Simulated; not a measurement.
Values are calculated unless marked as measured or tabulated.
All-electron atom: Th3+ in [Rn] 5f0.75 7p0.25 (fractional occupations, a model configuration). Code: a radial shooting solver on a logarithmic mesh with Libxc functionals. Model: scalar-relativistic Kohn-Sham, RPBE, spin-polarised, spherical densities, point nucleus; open shells are filled with parallel spins first (spin-orbit coupling, left out, can overturn this in heavy ions).

Local quantities along the radius. ELF = 1/(1 + alpha^2) is the electron localisation function; alpha = (tau - tau_W)/tau_unif compares the Pauli kinetic energy density with that of the uniform gas (summed over spins). tau is taken from the large components.

```
   r/bohr * ELF (the largest magnitude, 1, reaches the edge; | marks zero)
 0.000558 |                                                      *
0.0007684 |                                                      *
 0.001058 |                                                      *
 0.001457 |                                                      *
 0.002007 |                                                      *
 0.002764 |                                                      *
 0.003776 |                                                      *
 0.005199 |                                                      *
  0.00716 |                                                    *
 0.009861 |                                                *
  0.01358 |                                *
   0.0187 |                  *
  0.02575 |                       *
  0.03547 |                                     *
  0.04884 |                                      *
  0.06726 |                      *
  0.09189 |                       *
   0.1265 |                                      *
   0.1743 |                        *
     0.24 |                     *
   0.3305 |                                      *
   0.4551 |                        *
   0.6268 |                       *
   0.8631 |                                  *
    1.189 |                   *
    1.637 |                                *
    2.254 |                                    *
     3.08 |     *
    4.241 |*
     5.84 |  *
    8.043 *
```

On this mesh the ELF has minima near r = 0.019, 0.079, 0.20, 0.53, 1.2 bohr, which separate the shells, and maxima near 0.042 (0.74), 0.13 (0.70), 0.33 (0.72), 0.86 (0.64), 1.9 (0.71).

Self-consistent cycle (total energy in hartree, residual of the potential): 1: -26424.53087, 2e+01; 2: -26443.09787, 1e+01; 3: -26447.20846, 1e+00; 4: -26446.90192, 5e-01; 5: -26446.92619, 1e-01; 6: -26446.93671, 2e-02; 7: -26446.93693, 4e-03; 8: -26446.93692, 1e-04; 9: -26446.93693, 3e-05; 10: -26446.93693, 1e-05; 11: -26446.93693, 5e-06; 12: -26446.93693, 7e-08; 13: -26446.93693, 3e-08; 14: -26446.93693, 4e-09.

The run behind this took 0.36 s of wall time on one thread of Arm Neoverse V2. The host was shared, so the time is rough.
